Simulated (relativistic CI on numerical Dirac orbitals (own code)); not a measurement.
Method of calculation: Dirac-Coulomb-Breit CI, separate exchange-only KLI orbitals for each configuration, model QED, unscaled Slater integrals (own radial code, finite nucleus).

Configuration list (outside the closed core [Kr] 4d10): 4f¹⁴5s²5p⁶, 4f¹⁴5s²5p⁵5d, 4f¹⁴5s²5p⁵5f, 4f¹⁴5s5p⁶5d, 4f¹⁴5s²5p⁵5g, 4f¹⁴5s5p⁶5f, 4f¹⁴5s²5p⁵6s, 4f¹⁴5s5p⁶5g, 4f¹⁴5s²5p⁵6p, 4f¹⁴5s²5p⁵6d, 4f¹⁴5s5p⁶6s, 4f¹³5s²5p⁶5d, 4f¹⁴5s5p⁶6p, 4f¹⁴5s²5p⁵6f, 4f¹⁴5p⁶5d5f, 4f¹⁴5s²5p⁵7s, 4f¹⁴5p⁶5d², 4f¹⁴5p⁵5d³, 4f¹⁴5p⁵5d²5f, 4f¹⁴5p⁵5d²5g, 4f¹⁴5p⁵5d²6s, 4f¹⁴5p⁶5f², 4f¹⁴5p⁵5d5f², 4f¹⁴5p⁵5f³, 4f¹⁴5p⁵5f²5g, 4f¹⁴5p⁵5f²6s, 4f¹⁴5p⁶5g², 4f¹⁴5p⁵5d5g², 4f¹⁴5p⁵5f5g², 4f¹⁴5p⁵5g³, 4f¹⁴5p⁵5g²6s. Double excitations out of closed p, d and f shells are left out; levels of such configurations are missing from the list, as are those of other unlisted configurations, and high levels can miss mixing partners. These lack a partner that the ground configuration has and come out too high: 4f¹⁴5s²5p⁵6p, 4f¹⁴5s²5p⁵6d, 4f¹³5s²5p⁶5d, 4f¹⁴5s²5p⁵6f, 4f¹⁴5s²5p⁵7s.

At this charge energies of transitions that change n are usually good to better than 1 %, and those within a shell (Δn = 0) to a few per cent.

Outline of the computed level scheme of Rf XXXVII. Lowest level of each configuration: 4f¹⁴5s²5p⁶ ¹S0 at 0.000 eV; 4f¹⁴5s²5p⁵5d ³P°0 at 134.858 eV; 4f¹⁴5s²5p⁵5f ³D1 at 341.885 eV; 4f¹⁴5s5p⁶5d ³D1 at 400.407 eV; 4f¹⁴5s²5p⁵6s ³P°2 at 404.884 eV; 4f¹⁴5s²5p⁵6p ³P1 at 451.253 eV; 4f¹⁴5s²5p⁵5g ³F°2 at 520.790 eV.

Some strong electric-dipole decays among the lowest 45 levels: 4f¹⁴5s²5p⁵5d ¹P°1 → 4f¹⁴5s²5p⁶ ¹S0 (5.0e+12 s⁻¹); 4f¹⁴5s²5p⁵6s ¹P°1 → 4f¹⁴5s²5p⁶ ¹S0 (2.9e+12 s⁻¹); 4f¹⁴5s5p⁶5d ³D2 → 4f¹⁴5s²5p⁵5d ³F°3 (2.1e+12 s⁻¹); 4f¹⁴5s5p⁶5d ³D3 → 4f¹⁴5s²5p⁵5d ³F°4 (1.9e+12 s⁻¹); 4f¹⁴5s5p⁶5d ³D1 → 4f¹⁴5s²5p⁵5d ³P°1 (1.8e+12 s⁻¹); 4f¹⁴5s²5p⁵6p ³D2 → 4f¹⁴5s²5p⁵5d ³F°3 (1.6e+12 s⁻¹); 4f¹⁴5s²5p⁵5d ¹P°1 → 4f¹⁴5s²5p⁶ ¹S0 (1.6e+12 s⁻¹); 4f¹⁴5s5p⁶5d ³D1 → 4f¹⁴5s²5p⁵5d ³D°2 (1.4e+12 s⁻¹).

LS names give the leading component of a level, which can be under half, so a name can repeat, a term be missing and a line seem to break the LS rules.

Cost: the calculation behind this took 9.6 s on one thread of AMD EPYC 7R43 (Zen 3). The host was shared, so the time is rough.
